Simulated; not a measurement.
`CC[SiH2]O` + `[NH2][GaH][OH]` → `[NH2][GaH][O][SiH2]O` + `CC`  (ligand exchange at the Si–C bond)

Calculated with an electronic-structure code (gas phase, PBE0-D4/def2-TZVP geometries, no zero-point term in ΔE). CBS: MP2 limit from def2 TZ/QZ plus the TZ coupled-cluster correction, frozen cores. This one scheme is used for every species. Functionals use def2-TZVPP. B3LYP here is the variant with VWN-RPA as its local correlation; programs differ in this. For Ga outer-core shells are correlated without core-valence functions, which leaves a few kJ/mol of doubt a bond. Scalar relativity is left out up to krypton. Each species was taken in one conformer, which may not be the lowest.

(1) Is it downhill or uphill in electronic energy at CCSD(T)/CBS, and by how much? (An estimate is asked.)

(2) What do these levels give: r2SCAN-D4, B3LYP-D4, ωB97M-V, PBE, HF/def2-TZVPP, MP2/def2-TZVPP, SCS-MP2/def2-TZVPP, CCSD(T)/def2-TZVPP, HF/def2-QZVPP, MP2/def2-QZVPP, HF/CBS(def2), CCSD/CBS(def2)? (Best estimate.)

Largest T1 diagnostic among the species: 0.014.

## Answers

(1) Computed: Downhill: ΔE = -141.6 kJ/mol.

(2) Computed: r2SCAN-D4 -142.5, B3LYP-D4 -146.3, ωB97M-V -141.0, PBE -128.2, HF/def2-TZVPP -159.8, MP2/def2-TZVPP -144.8, SCS-MP2/def2-TZVPP -147.6, CCSD(T)/def2-TZVPP -144.3, HF/def2-QZVPP -160.5, MP2/def2-QZVPP -143.5, HF/CBS(def2) -160.6, CCSD/CBS(def2) -143.2 kJ/mol.

From PBE to PBE0 (25 % exact exchange), in def2-TZVPP and without D4, ΔE moves by −5.6 kJ/mol. In def2-TZVPP, CCSD(T) changes the Hartree–Fock value by +15.5 kJ/mol (the triples alone add +1.6 kJ/mol) and MP2 changes it by +15.0 kJ/mol. The D4 term adds −3.0 kJ/mol with B3LYP and −1.7 kJ/mol with PBE0; it sums over pairs of atoms, weighted by their polarisabilities, and B3LYP, whose exchange is more repulsive, gets the larger term.

Wall-clock times of runs on species here (7 to 12 atoms): PBE0-D4/def2-TZVPP single point (4 runs), 0.65 to 3.8 s each on 2 to 4 threads; B97M-V/def2-TZVPP single point (3 runs), 1.8 to 4.1 s each on 2 to 4 threads; PBE0-D4/def2-TZVP relaxation (4 runs), 2.7 to 39 s each on 2 to 4 threads; CCSD(T)/def2-QZVPP single point, 4.8 min on 2 threads. They ran on Arm Neoverse V2 or Intel Xeon Platinum 8581C (where recorded). Some hosts were shared with other jobs. The program was a development build.
